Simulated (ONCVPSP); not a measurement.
## Building the ONCV potential for neptunium (LDA (Perdew-Zunger), non-relativistic).

| Property | Result |
| --- | --- |
| Element | Np (Z = 93) |
| Generator | ONCVPSP 4.0.1 |
| Type | optimised norm-conserving Vanderbilt (ONCV) |
| Functional | LDA (Perdew-Zunger) |
| Relativity | non-relativistic |
| Frozen core | [Xe] 4f14 5d10 |
| Valence charge | 15 |
| Reference configuration | 5f4 6s2 6p6 6d2 7s1 |
| Partial waves | 6s+7s: rc 3.10 bohr, ncon 3, nbas 6, qcut 4.6 1/bohr, 2 projectors; 6p: rc 4.02 bohr, ncon 4, nbas 7, qcut 5.2 1/bohr, 2 projectors, debl 3.3 Ha; 6d: rc 3.65 bohr, ncon 4, nbas 9, qcut 4.3 1/bohr, 2 projectors, debl 2.7 Ha; 5f: rc 1.10 bohr, ncon 4, nbas 7, qcut 9.6 1/bohr, 2 projectors, debl 0.4 Ha |
| Local potential | polynomial inside 1.00 bohr (lpopt 5, dvloc0 0 Ha) |
| Core correction | none |

In the p channel the program set the typed energies aside and used -0.779, 0.050 Ha.

Poles of the logarithmic derivatives, all-electron (AE) and pseudo (PS). s: poles at -1.2, 1.4 (AE) and -1.2, 1.0, 1.6 (PS) Ha. p: poles at -0.8, 0.7, 2.9 (AE) and -0.8, 0.7, 2.5, 4.2 (PS) Ha. d: poles at 0.1, 1.9, 4.7 (AE) and 0.1, 0.6, 1.9, 4.6 (PS) Ha. f: poles at 3.9 (AE) and 3.7, 4.2 (PS) Ha. Test radii: s 3.15, p 4.07, d 3.70, f 1.12 bohr.

- Cutoffs needed: 145 Ha and 170 Ha (the cutoffs (Ha) at which the residual kinetic energy of the hardest occupied pseudo-wave falls to 1 and 0.1 mHa per electron)
- Ghost test: ghosts flagged at negative energy: s at -383.7 eV, p at -168.3 eV; GHOST(+) flagged for d at 16.3 eV, s at 27.0 eV, f at 117.1 eV; a true bound ghost makes a file unfit for plane-wave use
- Largest excitation error: -16 meV (all-electron minus pseudo) for 5f4 6s2 6p6 6d0 7s2, out of 4 test configurations

Time and hardware: the ONCVPSP run behind this took 7.3 s on one thread (processor not recorded).
